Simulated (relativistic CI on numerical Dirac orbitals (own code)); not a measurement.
Calculated levels, Pu³⁶⁺

Calculated at this level of theory: Dirac-Coulomb-Breit CI, orbitals from a KLI potential per configuration, model QED, unscaled Slater integrals (own radial code, finite nucleus).

Configurations in the expansion (outside the closed core [Ar] 3d10): 4s2.4p6.4d10.4f12, 4s2.4p6.4d10.4f11.5s, 4s2.4p6.4d9.4f13, 4s2.4p6.4d10.4f10.5s2, 4s2.4p6.4d8.4f14, 4s2.4p6.4d10.4f11.5p, 4s2.4p6.4d10.4f10.5s.5p, 4s2.4p5.4d10.4f13, 4s2.4p6.4d10.4f11.5d, 4s2.4p6.4d10.4f10.5p2, 4s2.4p6.4d10.4f10.5s.5d, 4s2.4p6.4d9.4f12.5s, 4s2.4p6.4d9.4f11.5s2, 4s.4p6.4d10.4f13, 4s2.4p6.4d10.4f11.5f, 4s2.4p4.4d10.4f14, 4s2.4p6.4d8.4f13.5s, 4s2.4p6.4d9.4f12.5p, 4s2.4p6.4d10.4f11.6s, 4s2.4p6.4d10.4f11.5g, 4s2.4p6.4d10.4f11.6p, 4s2.4p5.4d9.4f14, 4s2.4p6.4d10.4f11.6d, 4s2.4p6.4d8.4f13.5d, 4s2.4p5.4d10.4f12.5s, 4p6.4d10.4f14, 4s2.4p6.4d10.4f11.7s, 4s.4p6.4d9.4f14, 4s2.4p4.4d10.4f13.5s, 4s.4p6.4d10.4f12.5s, 4s.4p5.4d10.4f14, 4s.4p5.4d10.4f13.5s, 4s.4p6.4d10.4f12.6s. Levels of other configurations are missing.

The lowest level is 4s2.4p6.4d10.4f12 3H_6, with 95 % of that term; Hund's rules for 4s2.4p6.4d10.4f12 give 3H with J = 6, in agreement.

```
No.      Configuration  Term  J  E (cm⁻¹)    %  Next component (%)  Landé g
  1  4s2.4p6.4d10.4f12    3H  6         0   95                5 1I    1.153
  2  4s2.4p6.4d10.4f12    3F  4     12935   60               36 1G    1.137
  3  4s2.4p6.4d10.4f12    1D  2     59008   53               25 3F    1.022
  4  4s2.4p6.4d10.4f12    3H  5    102270  100                        1.028
  5  4s2.4p6.4d10.4f12    3F  4    117547   36               35 1G    1.027
  6  4s2.4p6.4d10.4f12    3F  3    121850  100                        1.078
  7  4s2.4p6.4d10.4f12    3P  0    133141   67               33 1S         
  8  4s2.4p6.4d10.4f12    3P  2    163949   57               42 3F    1.140
  9  4s2.4p6.4d10.4f12    1I  6    178638   95                5 3H    1.002
 10  4s2.4p6.4d10.4f12    3P  1    193340  100                        1.496
 11  4s2.4p6.4d10.4f12    3H  4    217332   67               29 1G    0.869
 12  4s2.4p6.4d10.4f12    1D  2    260806   47               32 3F    0.987
 13  4s2.4p6.4d10.4f12    1S  0    363161   67               33 3P         
 14       4f11(4I°).5s   5I°  8   1719713   84              15 3K°    1.224
 15       4f11(4I°).5s   3I°  7   1737421   56              25 5I°    1.120
 16       4f11(2G°).5s   3G°  5   1759684   44              39 5F°    1.242
 17       4f11(2G°).5s   3G°  4   1769200   24              23 3F°    1.041
 18       4f11(2H°).5s   3H°  6   1771959   51              36 5G°    1.207
 19       4f11(2H°).5s   3H°  5   1782177   27              27 1H°    1.049
 20       4f11(2P°).5s   3P°  2   1783478   39              22 5S°    1.443
 21       4f11(2D°).5s   3D°  1   1788811   40              22 1P°    0.915
 22       4f11(2D°).5s   3D°  3   1823786   59              17 5F°    1.298
 23       4f11(4I°).5s   5I°  7   1824235   68              26 3I°    1.155
 24       4f11(2D°).5s   3D°  2   1829677   32              30 1D°    1.019
 25       4f11(4I°).5s   5I°  6   1830284   54              38 3I°    1.043
 26       4f11(2F°).5s   3F°  4   1843806   40              21 5F°    1.275
 27       4f11(2F°).5s   3F°  3   1852107   27              22 1F°    1.035
 28       4f11(4F°).5s   5F°  5   1858442   36              22 3H°    1.134
 29       4f11(2H°).5s   3H°  4   1858708   31              23 5I°    0.957
 30       4f11(4G°).5s   5G°  6   1866371   43              25 3H°    1.190
 31       4f11(4F°).5s   5F°  4   1873550   29              27 3F°    1.160
 32       4f11(4S°).5s   5S°  2   1874024   49              20 3D°    1.492
 33       4f11(4G°).5s   5G°  5   1874397   31              17 3G°    1.071
 34       4f11(2G°).5s   3G°  3   1874976   34              30 5F°    1.015
 35       4f11(2K°).5s   3K°  8   1879546   67              15 5I°    1.118
 36       4f11(4S°).5s   3S°  1   1882630   44              29 5F°    1.077
 37       4f11(2K°).5s   3K°  7   1886102   38              24 1K°    1.004
 38       4f11(4G°).5s   5G°  5   1890678   39              35 3G°    1.211
 39       4f11(4G°).5s   3G°  4   1899332   34              30 5G°    1.118
 40       4f11(2D°).5s   3D°  3   1900863   48              23 3F°    1.276
 41       4f11(2P°).5s   3P°  0   1905286   80              20 5D°         
 42       4f11(2D°).5s   1D°  2   1906787   33              22 3D°    0.995
 43       4f11(2P°).5s   3P°  1   1910814   50              26 1P°    1.323
 44       4f11(2I°).5s   3I°  6   1916463   46              35 3K°    0.969
 45       4f11(2I°).5s   3I°  7   1916750   63              22 1K°    1.086
 46       4f11(4D°).5s   5D°  4   1925244   62              17 3G°    1.346
 47       4f11(4D°).5s   5D°  2   1925559   29              25 5G°    0.932
 48       4f11(2I°).5s   3I°  5   1925672   46              26 3H°    0.933
 49       4f11(2H°).5s   3H°  6   1926188   41              38 1I°    1.069
 50       4f11(2D°).5s   3D°  1   1928315   55              14 5F°    0.770
 51       4f11(2L°).5s   3L°  9   1929786  100                        1.106
 52       4f11(4D°).5s   3D°  2   1930745   31              17 5G°    0.959
 53       4f11(4G°).5s   3G°  3   1934169   22              18 1F°    1.056
 54       4f11(2L°).5s   3L°  8   1936502   50              49 1L°    1.002
 55       4f11(4D°).5s   3D°  3   1940277   57              13 3G°    1.222
 56       4f11(4I°).5s   3I°  6   1947499   34              29 5I°    1.097
 57       4f11(4I°).5s   5I°  5   1948357   41              18 3G°    0.973
 58       4f11(2H°).5s   3H°  4   1957584   29              28 5I°    0.870
 59       4f11(4I°).5s   3I°  5   1962649   27              20 3G°    1.042
 60       4f11(2H°).5s   3H°  4   1971031   44              20 3G°    0.885
 61       4f11(2G°).5s   3G°  5   1973665   36              20 3H°    1.071
 62       4f11(2G°).5s   3G°  3   1983780   48              25 5G°    0.929
 63       4f11(2G°).5s   3G°  4   1989844   43              31 1G°    1.061
 64       4f11(4F°).5s   5F°  2   1992224   31              24 3D°    1.054
 65       4f11(4F°).5s   3F°  3   1996913   28              28 3D°    1.094
 66       4f11(4F°).5s   5F°  1   1999087   29              18 5D°    0.939
 67       4f11(4F°).5s   3F°  2   2000458   30              27 3P°    1.165
 68       4f11(2K°).5s   3K°  6   2005907   51              25 3I°    0.930
 69       4f11(2I°).5s   3I°  7   2005964   37              32 3K°    1.058
 70       4f11(2G°).5s   3G°  3   2017535   77              12 5G°    0.808
```

Energies count from the lowest computed level; ° marks odd parity. Percentages are summed over parent terms; the parents shown are those of the largest component, closed shells are left out there.

The mean weight of the leading LS term, summed over parents, in these 70 levels is 49 %, and that of the leading jj configuration (from the same eigenvectors) 90 %, so the LS labels are nominal.

At this charge energies of transitions that change n are usually good to better than 1 %, and those within a shell (Δn = 0) to a few per cent. Terms inside the open d or f shell come out too wide with unscaled integrals, by 10 to 20 % near the neutral atom and by less at high charge.

LS names give the leading component of a level, which can be under half, so a name can repeat, a term be missing and a line seem to break the LS rules.

The calculation behind this took 15 s (wall time) on one thread (processor not recorded).
